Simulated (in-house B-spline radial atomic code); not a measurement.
# Md3+: [Rn] 5f11 8p1 (an excited or competing configuration)

Computed with a radial B-spline atomic code at the basis-set limit: Dirac-Hartree-Fock, average of configuration, Fermi nucleus of rms radius 5.89206 fm.

Z_r = [3n² - l(l+1)]/(2<r>); Z_e = n√(-2ε); the last column is Slater's effective charge. Values are occupation-weighted means over j. An effective charge above Z reflects the relativistic contraction of the inner shells.

```json
{"shell": "1s", "electrons": "2", "ε (eV)": "-146720", "<r> (bohr)": "0.01181", "Z_r": "127.00", "Z_e": "103.84", "Slater": "100.70"}
{"shell": "2s", "electrons": "2", "ε (eV)": "-28669", "<r> (bohr)": "0.04864", "Z_r": "123.36", "Z_e": "91.81", "Slater": "96.85"}
{"shell": "2p", "electrons": "6", "ε (eV)": "-23610", "<r> (bohr)": "0.0465", "Z_r": "107.53", "Z_e": "83.31", "Slater": "96.85"}
{"shell": "3s", "electrons": "2", "ε (eV)": "-7572.4", "<r> (bohr)": "0.1273", "Z_r": "106.09", "Z_e": "70.77", "Slater": "89.75"}
{"shell": "3p", "electrons": "6", "ε (eV)": "-6158.3", "<r> (bohr)": "0.1326", "Z_r": "94.30", "Z_e": "63.83", "Slater": "89.75"}
{"shell": "3d", "electrons": "10", "ε (eV)": "-4831.2", "<r> (bohr)": "0.1232", "Z_r": "85.21", "Z_e": "56.53", "Slater": "79.85"}
{"shell": "4s", "electrons": "2", "ε (eV)": "-2111.2", "<r> (bohr)": "0.2744", "Z_r": "87.46", "Z_e": "49.83", "Slater": "73.25"}
{"shell": "4p", "electrons": "6", "ε (eV)": "-1637.6", "<r> (bohr)": "0.2966", "Z_r": "77.55", "Z_e": "43.88", "Slater": "73.25"}
{"shell": "4d", "electrons": "10", "ε (eV)": "-1139.8", "<r> (bohr)": "0.3094", "Z_r": "67.87", "Z_e": "36.61", "Slater": "61.85"}
{"shell": "4f", "electrons": "14", "ε (eV)": "-678.4", "<r> (bohr)": "0.2995", "Z_r": "60.10", "Z_e": "28.24", "Slater": "50.45"}
{"shell": "5s", "electrons": "2", "ε (eV)": "-538.29", "<r> (bohr)": "0.5602", "Z_r": "66.94", "Z_e": "31.45", "Slater": "43.35"}
{"shell": "5p", "electrons": "6", "ε (eV)": "-381.63", "<r> (bohr)": "0.6288", "Z_r": "58.04", "Z_e": "26.48", "Slater": "43.35"}
{"shell": "5d", "electrons": "10", "ε (eV)": "-207.81", "<r> (bohr)": "0.7313", "Z_r": "47.18", "Z_e": "19.54", "Slater": "29.85"}
{"shell": "6s", "electrons": "2", "ε (eV)": "-115.16", "<r> (bohr)": "1.219", "Z_r": "44.30", "Z_e": "17.46", "Slater": "13.90"}
{"shell": "6p", "electrons": "6", "ε (eV)": "-72.564", "<r> (bohr)": "1.473", "Z_r": "35.98", "Z_e": "13.86", "Slater": "13.90"}
{"shell": "5f", "electrons": "11", "ε (eV)": "-56.476", "<r> (bohr)": "0.991", "Z_r": "31.78", "Z_e": "10.19", "Slater": "19.50"}
{"shell": "8p", "electrons": "1", "ε (eV)": "-12.442", "<r> (bohr)": "6.466", "Z_r": "14.69", "Z_e": "7.65", "Slater": "4.00"}
```

The least bound orbital is 8p3/2 at -12.11 eV, and it is also the most diffuse (<r> = 6.639 bohr).

Spin-orbit splittings of the orbital energies (j = l + 1/2 above j = l - 1/2 when positive): 2p 6164 eV, 3p 1467 eV, 3d 277.8 eV, 4p 404.6 eV, 4d 71.81 eV, 4f 19.82 eV, 5p 104.9 eV, 5d 15.99 eV, 6p 19.5 eV, 5f 2.461 eV, 8p 0.992 eV.

For the 1s electron the small component carries 15.9 % of the norm, the zero-frequency Breit interaction raises the level by 713 eV, self-energy by 518.4 eV, and vacuum polarisation lowers it by 149.9 eV.

The density falls to 0.001 bohr⁻³ at 3.308 bohr; Σ<r²> = 90.42 bohr² gives, by the non-relativistic formula and without the paramagnetism of open shells, a Langevin diamagnetic susceptibility of -71.61×10⁻⁶ cm³/mol.

Timing: the run behind this took 2.2 s of wall time on one thread (processor not recorded).
